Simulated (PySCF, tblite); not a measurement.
Isomers of C5H12P2. Method: GFN2-xTB as coded in tblite; computed harmonic values from a numerical Hessian at the method's own geometry, unscaled. Errors from tens to a few hundred cm⁻¹ against measured bands are possible. Modes of hydrogen on phosphorus can be 10 to 20 % off. One conformer each.

Electronic energies: PBE0/pcSseg-1 single points on the GFN2-xTB geometries (PySCF, gas phase).

| SMILES | electronic energy, lowest = 0 (kJ/mol) |
| --- | --- |
| C=C(C)P(C)CP | 19.0 |
| C=CP(P)CCC | 14.4 |
| C/C=P/CP(C)C | 0.0 |
| CP(CP)C1CC1 | 29.6 |

**Question.** How do GFN2-xTB zero-point energies change the relative energies?

**Answer.** 
```tsv
SMILES	ZPE (kJ/mol)	of it from modes above 1550 cm⁻¹	electronic (kJ/mol)	with ZPE, lowest = 0 (kJ/mol)	lowest mode (cm⁻¹)	rings
C/C=P/CP(C)C	405.4	214.5	0.0	0.0	39	0
C=CP(P)CCC	401.8	217.1	14.4	10.7	44	0
C=C(C)P(C)CP	396.5	217.3	19.0	10.1	32	0
CP(CP)C1CC1	400.0	207.7	29.6	24.2	41	1
```

The zero-point energies span 8.9 kJ/mol, from `C=C(C)P(C)CP` to `C/C=P/CP(C)C`. The lowest isomer stays, but the order above it changes.

**Question.** And how do the electronic energies of GFN2-xTB itself compare?

**Answer.** `C/C=P/CP(C)C` 45.2; `C=CP(P)CCC` 0.0; `C=C(C)P(C)CP` 49.8; `CP(CP)C1CC1` 32.5 kJ/mol, lowest = 0. Against the energies above, taken from the same isomer `C/C=P/CP(C)C`, the largest difference is 59.6 kJ/mol.

**Question.** What do entropy and thermal enthalpy add at 298.15 K and 1 bar (rigid rotor, harmonic oscillator, one conformer each)?

**Answer.** 
| SMILES | point group | symmetry number | S (J/(mol K)) | H − H(0) (kJ/mol) | ZPE + H − H(0) − TS (kJ/mol) |
| --- | --- | --- | --- | --- | --- |
| C/C=P/CP(C)C | C1 | 1 | 431.7 | 31.38 | 308.1 |
| C=CP(P)CCC | C1 | 1 | 428.9 | 30.65 | 304.6 |
| C=C(C)P(C)CP | C1 | 1 | 427.9 | 30.94 | 299.9 |
| CP(CP)C1CC1 | C1 | 1 | 421.2 | 29.41 | 303.9 |

Wall-clock times with 19 atoms in the input, where recorded: PBE0/pcSseg-1 NMR shielding in PySCF (4 runs), 27 s to 1.8 min each. They ran on one thread of Arm Neoverse V2 (where recorded). Each time covers all that its run computed. Some hosts were shared, so the times are rough.
